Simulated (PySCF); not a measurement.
Two species compared at the same levels of theory.

First species: Pd(AsH3)(CO)3, C3H3AsO3Pd (singlet state).
Geometry (PBE0-D3(BJ)/def2-SVP, Å), atoms numbered from 1 in this order:
```xyz
11
C3H3AsO3Pd angstrom
Pd    -0.0178    0.0130   -0.7686
As     0.0720   -0.0900    1.7822
H      0.5683    1.0929    2.5923
H      0.9107   -1.1168    2.5192
H     -1.1759   -0.3107    2.6161
C      1.8643    0.0389   -1.3527
O      2.9355    0.0584   -1.7380
C     -0.9989    1.6907   -1.1124
O     -1.5631    2.6521   -1.3434
C     -0.9812   -1.6031   -1.3664
O     -1.5158   -2.5111   -1.7974
```

Second species: C5H7NO2Se.
Numbering: `[CH3:1][O:2][c:3]1[cH:4][c:5]([O:6][CH3:7])[se:8][n:9]1` (hydrogens: H10, H11, H12 on C1; H13 on C4; H14, H15, H16 on C7)

Levels: CAM-B3LYP/def2-SVPD for dipole moment, HOMO energy, LUMO energy, HOMO–LUMO gap and static isotropic polarisability; TDDFT CAM-B3LYP/def2-SVPD for lowest singlet excitation; PBE0-D3(BJ)/def2-SVP for rotational constant A and rotational constant C. Geometries: PBE0-D3(BJ)/def2-SVP. All species are isolated and taken at one optimised geometry (atoms past krypton carry core potentials, spin–orbit coupling is left out); the electronic structure was computed with PySCF and density fitting.

The conformers computed, where there is a choice (atom-mapped SMILES and torsion angles):
- `[CH3:1][O:2][c:3]1[cH:4][c:5]([O:6][CH3:7])[se:8][n:9]1`: C1–O2–C3–C4 180°, C4–C5–O6–C7 180°

| property | column X | column Y |
| --- | --- | --- |
| dipole moment | 2.59 D | 2.04 D |
| HOMO energy | -8.14 eV | -7.77 eV |
| LUMO energy | -0.40 eV | 0.50 eV |
| HOMO–LUMO gap | 7.74 eV | 8.27 eV |
| lowest singlet excitation | 4.50 eV | 4.54 eV |
| static isotropic polarisability | 114.0 au | 100.4 au |
| rotational constant A | 0.897 GHz | 2.562 GHz |
| rotational constant C | 0.649 GHz | 0.607 GHz |

Q: Which column belongs to which species?

A: Column X is the first species and column Y the second. The first has 11 atoms and 124 electrons, the second 16 and 94.

Q: How does each property change from the first species to the second?

A: dipole moment -0.55 D; HOMO energy +0.37 eV; LUMO energy +0.90 eV; HOMO–LUMO gap +0.53 eV; lowest singlet excitation +0.04 eV; static isotropic polarisability -13.6 au; rotational constant A +1.665 GHz; rotational constant C -0.042 GHz.

On the first: The principal polarisabilities are 111.5, 112.5 and 117.9 au; their mean is the isotropic value. No computed singlet falls in the visible range (750 to 380 nm, 1.65 to 3.26 eV); S1 lies 1.24 eV above its blue end. Atoms past krypton carry effective core potentials; spin–orbit coupling is left out.

On the second: The 6 singlets span 4.54 to 6.40 eV, and their oscillator strengths add up to 0.25. The principal polarisabilities are 67.6, 97.0 and 136.6 au; their mean is the isotropic value. Relativistic effects, spin–orbit coupling among them, are left out although an element past zinc is present.

Wall time of the runs with 11 to 16 atoms in the input: PBE0-D3(BJ)/def2-SVP geometry optimisation (2 runs), 2 to 4.7 min each; TDDFT CAM-B3LYP/def2-SVPD (2 runs), 2.3 to 6.3 min each. They ran on one thread of Intel Xeon Platinum 8488C (where recorded). Each time covers all that its run computed. Some hosts were shared with other jobs.
